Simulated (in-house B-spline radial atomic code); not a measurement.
Whole-atom quantities along the 77-electron series, configuration [Xe] 4f14 5d9. Computed with a B-spline radial code for spherical atoms: non-relativistic Hartree-Fock, average of the configuration, point nuclei.

This level leaves out relativity, spin-orbit splitting included, which matters for heavy ions.

| ion | Z | E/Z² (Eh) | Σ<r²> (bohr²) | n(0)/Z³ (bohr⁻³) | Lamb diamagnetic shielding (ppm) | repulsion over attraction |
| --- | --- | --- | --- | --- | --- | --- |
| Pt+ | 78 | -2.8486 | 48.141 | 0.71712 | 9392.41 | 0.16018 |
| Au2+ | 79 | -2.8624 | 42.172 | 0.71747 | 9550.48 | 0.15942 |
| Hg3+ | 80 | ? | ? | ? | ? | ? |
| Tl4+ | 81 | -2.8895 | 34.431 | 0.71815 | 9864.92 | 0.15771 |
| Pb5+ | 82 | -2.9028 | 31.645 | 0.71849 | 10021.6 | 0.15679 |
| Bi6+ | 83 | -2.9159 | 29.296 | 0.71881 | 10177.9 | 0.15584 |
| Po7+ | 84 | -2.9287 | 27.275 | 0.71914 | 10334.1 | 0.15486 |
| At8+ | 85 | -2.9414 | 25.511 | 0.71946 | 10490.1 | 0.15387 |
| Rn9+ | 86 | ? | ? | ? | ? | ? |
| Fr10+ | 87 | -2.9662 | 22.561 | 0.72008 | 10801.5 | 0.15184 |
| Ra11+ | 88 | -2.9783 | 21.31 | 0.72039 | 10957.1 | 0.15082 |
| Ac12+ | 89 | -2.9903 | 20.179 | 0.72069 | 11112.5 | 0.14979 |
| Th13+ | 90 | -3.002 | 19.151 | 0.72098 | 11267.8 | 0.14876 |
| Pa14+ | 91 | ? | ? | ? | ? | ? |
| U15+ | 92 | -3.025 | 17.347 | 0.72156 | 11578.3 | 0.14669 |

Task: Fill in the row of Hg3+.

Result: E/Z² (Eh): -2.8761; Σ<r²> (bohr²): 37.832; n(0)/Z³ (bohr⁻³): 0.71781; Lamb diamagnetic shielding (ppm): 9707.92; repulsion over attraction: 0.1586.

Task: Fill in the row of Rn9+.

Result: E/Z² (Eh): -2.9539; Σ<r²> (bohr²): 23.951; n(0)/Z³ (bohr⁻³): 0.71977; Lamb diamagnetic shielding (ppm): 10645.9; repulsion over attraction: 0.15286.

Task: Fill in the row of Pa14+.

Result: E/Z² (Eh): -3.0136; Σ<r²> (bohr²): 18.21; n(0)/Z³ (bohr⁻³): 0.72127; Lamb diamagnetic shielding (ppm): 11423.1; repulsion over attraction: 0.14773.

Task: With what power of Z does the column «Σ<r²> (bohr²)» change over this range?

Result: A fit of the logarithm of its size against log Z from Z = 78 to 92 has slope -5.95. Unscreened non-relativistic hydrogenic orbitals would give -2.

Run times: 15 timed runs behind this took 0.07 to 0.26 s of wall time each (median 0.09 s), on one thread (processor not recorded).
